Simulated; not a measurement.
All-electron atom: Ar I in [Ne] 3s2 3p5.75 4s0.25 (fractional occupations, a model configuration). All-electron calculation, Dirac Kohn-Sham, PBE, spin-unpolarised, spherical densities, point nucleus; open shells fill j = l - 1/2 first. Program: a radial shooting solver on a logarithmic mesh with Libxc functionals.

Unscreened Slater integrals over Kohn-Sham orbitals (eV). Large and small components are both included.

\begin{tabular}{lr}
integral & value \\ \hline
F0(4s1/2,4s1/2) & 3.7616 \\
F0(4s1/2,3p3/2) & 5.0041 \\
G1(4s1/2,3p3/2) & 0.23242 \\
F0(4s1/2,3p1/2) & 5.0057 \\
G1(4s1/2,3p1/2) & 0.22882 \\
F0(4s1/2,3s1/2) & 5.0422 \\
G0(4s1/2,3s1/2) & 0.13084 \\
F0(3p3/2,3p3/2) & 15.093 \\
F2(3p3/2,3p3/2) & 7.4596 \\
F0(3p3/2,3p1/2) & 15.138 \\
G2(3p3/2,3p1/2) & 7.4811 \\
F0(3p3/2,3s1/2) & 16.211 \\
G1(3p3/2,3s1/2) & 10.592 \\
F0(3p1/2,3p1/2) & 15.184 \\
F0(3p1/2,3s1/2) & 16.267 \\
G1(3p1/2,3s1/2) & 10.644 \\
F0(3s1/2,3s1/2) & 17.584 \\
\end{tabular}

The calculation behind this took 0.11 s of wall time on one thread (processor not recorded).
